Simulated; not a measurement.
Species: Bk93+. Configuration: [He] 2s2.

All-electron calculation, scalar-relativistic Kohn-Sham, exchange-only LDA, spin-polarised, spherical densities, point nucleus. Program: a radial shooting solver on a logarithmic mesh with Libxc functionals.

Energy parts (hartree):
part                   energy
total             -13686.5750
kinetic            19030.0666
electron-nucleus  -32918.3808
Hartree              291.6196
exchange             -89.8804

Orbitals (lengths in bohr, moments of r in powers of bohr):
orbital  occ.  eigenvalue (hartree)      <r>  <1/r>
1s          2             -5355.244  0.01253  136.4
2s          2             -1357.214  0.05107  33.31

The highest occupied level is 2s at -36932 eV. For comparison, the ionisation energy in NIST's Atomic Spectra Database is 37000 eV (theoretical). In exact Kohn-Sham theory the highest level is minus the ionisation energy, but local and semilocal functionals leave it too shallow, through self-interaction and a potential that decays too fast; potentials with the right tail come closer. The density falls to 0.001 e/bohr^3 at r = 0.21 bohr.

Beside tabulated values, note that scalar-relativistic runs lack spin-orbit coupling.

The run behind this took 0.04 s of wall time on one thread (processor not recorded).
